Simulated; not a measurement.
Values are calculated unless marked as measured or tabulated.
Species: the sulfur ion S+. Configuration: [Ne] 3s2 3p3 (the NIST ground configuration).

Level of theory: Dirac Kohn-Sham, PBE, spin-unpolarised, spherical densities, point nucleus; open shells are shared between the two j in proportion to 2j + 1; speed of light set to 685.18 atomic units (5 times the physical value, a model run) (a radial shooting solver on a logarithmic mesh with Libxc functionals).

Energy parts (eV):
| part | energy |
|---|---|
| total | -10817.256 |
| kinetic | 10806.281 |
| electron-nucleus | -25578.756 |
| Hartree | 4637.223 |
| exchange-correlation | -682.003 |

Orbitals (lengths in bohr, moments of r in powers of bohr; r(max) is where P^2 peaks):
orbital  occ.  eigenvalue (eV)   r(max)      <r>
1s1/2       2        -2409.872  0.06370  0.09728
2s1/2       2        -222.2170   0.3899   0.4808
2p1/2       2        -168.2891   0.3263   0.4428
2p3/2       4        -168.2388   0.3264   0.4429
3s1/2       2         -27.5119    1.398    1.642
3p1/2       1         -16.8103    1.551    1.896
3p3/2       2         -16.8064    1.551    1.896

The highest occupied level is 3p3/2 at -16.806 eV. The density falls to 0.001 e/bohr^3 at r = 3.71 bohr.

Run time: the calculation behind this took 0.07 s of wall time on one thread (processor not recorded).
